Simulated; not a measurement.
Spin states of PdS, started linear. Each multiplicity (1, 3, 5) was relaxed separately from this start (or a copy with other small noise):

```xyz
2

Pd     0.0050     0.0066    -1.1041
S     -0.0050    -0.0066     1.1041
```

Charge 0. Energies are electronic, without zero-point terms. Only these multiplicities were tried. The multiplicity alone is fixed; the spatial state is the one that the search reached.

Results with CAM-B3LYP/def2-TZVP with def2 ECPs (unrestricted):

```csv
state,ΔE (kcal/mol),<S²>,point group,bonding,Hessian
broken-symmetry M_S = 0 state,5.6,1.01,C∞v,same bonds,minimum
triplet,0.0,2.02,C∞v,same bonds,minimum
quintet,51.7,6.01,C∞v,same bonds,minimum
```

- broken-symmetry M_S = 0 state: Bonds (Å): Pd1–S2 2.100.
- triplet: Bonds (Å): Pd1–S2 2.102.
- quintet: Distances (Å): Pd1–S2 2.166.

Spin–orbit coupling is left out, which matters for heavy atoms.
broken-symmetry M_S = 0 state: With <S²> = 1.01, this M_S = 0 solution mixes singlet and triplet and is not a pure singlet.
